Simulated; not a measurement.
Total energies of cyclo-(Cl2GeNMe)2 (C₂H₆Cl₄Ge₂N₂) from the program at PBE-D4/def2-TZVP, gas phase (1 Eh = 27.2114 eV = 2625.5 kJ/mol). The reference geometry is relaxed at PBE-D4/def2-SVP.

```
                 state                    geometry  energy (Eh)
      charge 0 singlet                   reference  -6182.89404
      charge 1 doublet                   reference  -6182.57697
      charge 1 doublet  relaxed at PBE-D4/def2-SVP  -6182.59548
free Ge atom (triplet)                           –  -2076.60177
free Cl atom (doublet)                           –   -459.95840
 free N atom (quartet)                           –    -54.53214
 free C atom (triplet)                           –    -37.79597
 free H atom (doublet)                           –     -0.49962
```

Single mean-field runs in def2-TZVP are fitted with def2-universal-jkfit.

Work out the vertical ionisation energy to the doublet.

E(charge 1 doublet) − E(charge 0 singlet) = -6182.57697 − (-6182.89404) = 0.31707 Eh = 8.63 eV. For comparison, −ε of the highest occupied level is 6.09 eV at this level, 2.54 eV less.

How much does the charge 1 doublet relax, and what is the adiabatic ionisation energy?

Relaxation: -6182.57697 − (-6182.59548) = 0.01851 Eh = 0.50 eV. Adiabatic ionisation energy: 0.29856 Eh = 8.12 eV, without zero-point energy. 

What is the binding energy per atom against free atoms?

Atoms: 2 × (-2076.60177) + 4 × (-459.95840) + 2 × (-54.53214) + 2 × (-37.79597) + 6 × (-0.49962) = -6180.69108 Eh. Binding: -6180.69108 − (-6182.89404) = 2.20296 Eh = 59.95 eV, or 3.75 eV for each of 16 atoms (no zero-point energy, no counterpoise term).

Run times: 3 timed runs behind this (PBE-D4/def2-TZVP single point; inputs of 16 atoms) needed 2.4 to 3.9 s of wall time each, on one NVIDIA H100 GPU, with 2 threads of AMD EPYC 7R13. Launch command: `dft run in.yaml --threads 2 --pin off --events-out ev --progress --plain --max-ram 31744MiB --backend cuda --devices 0, --max-vram 18GiB`. The hosts and some GPUs were shared, and the program was a development build.
